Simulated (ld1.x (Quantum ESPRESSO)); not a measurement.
**Logarithmic derivatives: neptunium, TM**

```
Element                 : Np
Generator               : ld1.x (Quantum ESPRESSO) 7.5
Type                    : norm-conserving Troullier–Martins (Kleinman–Bylander form)
Functional              : LDA (PZ)
Relativity              : non-relativistic
Frozen core             : [Rn]
Valence charge          : 7
Reference configuration : 5f3.5 6d1.5 7s2 7p0
Partial waves           : 7s (bound): rc 3.85 bohr; 7p (bound, empty): rc 4.20 bohr; 6d (bound): rc 3.70 bohr; 5f (bound): rc 0.90 bohr
Local potential         : the f channel
Core correction         : none
```

The phase is arctan(r·u′/u) with u = r·R(r), unwrapped; energies in Ry, scanned from -3 to 5 Ry. A pole is an energy at which the radial function vanishes at the test radius. The pseudo phase is shifted by a multiple of π to meet the all-electron one at the reference energy, and phase errors are pseudo minus all-electron; the curves can meet again beyond the range given. Levels narrower than the energy grid can be missing from the lists of poles. Where the grid stepped over a known ghost or core level, its pole and its step of π were put in at the level’s energy.

```csv
channel,radius (bohr),reference energy (Ry),"poles, all-electron","poles, pseudo",unbroken range about the reference energy with phases within 0.05 rad,phase error 1 Ry above the reference energy (rad)
s,4.53,-0.27,"-2.80, 0.36, 3.50","-0.97, 0.37, 3.30",-0.9 to 1.6,+0.004
p,4.53,-0.11,"-1.75, 0.87, 4.16","0.58, 1.74",-1.7 to 0.3,-0.601
d,4.53,-0.32,"-0.20, 1.98","-0.20, 1.94",below 2.9,-0.029
f,4.53,-0.98,"1.32, 3.89","1.31, 3.88",the whole range,-0.000
```

Note: ghost states, extra bound levels that the all-electron valence spectrum of the same l lacks: s at -791.9 eV, p at -469.8 eV, s at -217.8 eV, d at -113.6 eV, p at -89.1 eV and 1 more. A true bound ghost makes a file unfit for plane-wave use.

Phases in the s channel:

| E (Ry) | all-electron | pseudo |
| --- | --- | --- |
| -3.00 | 1.430 | 1.432 |
| -2.76 | -1.709 | 1.424 |
| -2.52 | -1.724 | 1.416 |
| -2.28 | -1.734 | 1.405 |
| -2.04 | -1.747 | 1.393 |
| -1.80 | -1.763 | 1.376 |
| -1.56 | -1.784 | 1.354 |
| -1.32 | -1.814 | 1.321 |
| -1.08 | -1.861 | 1.259 |
| -0.84 | -1.946 | -1.927 |
| -0.60 | -2.157 | -2.149 |
| -0.36 | -3.107 | -3.105 |
| -0.12 | -4.329 | -4.327 |
| 0.12 | -4.602 | -4.599 |
| 0.36 | -4.711 | -4.708 |
| 0.60 | -4.780 | -4.777 |
| 0.84 | -4.843 | -4.839 |
| 1.08 | -4.919 | -4.915 |
| 1.32 | -5.047 | -5.044 |
| 1.56 | -5.380 | -5.398 |
| 1.80 | -6.592 | -6.720 |
| 2.04 | -7.404 | -7.456 |
| 2.28 | -7.619 | -7.649 |
| 2.52 | -7.712 | -7.734 |
| 2.76 | -7.765 | -7.784 |
| 3.00 | -7.801 | -7.820 |
| 3.24 | -7.829 | -7.848 |
| 3.48 | -7.852 | -7.873 |
| 3.72 | -7.873 | -7.898 |
| 3.96 | -7.894 | -7.926 |
| 4.20 | -7.916 | -7.961 |
| 4.44 | -7.942 | -8.013 |
| 4.68 | -7.976 | -8.108 |
| 4.92 | -8.028 | -8.371 |

The phases are scanned on a grid, which can step over a narrow ghost, so a range of agreement may be shorter than given.

The run behind this took 2.7 s of wall time on one thread (processor not recorded).
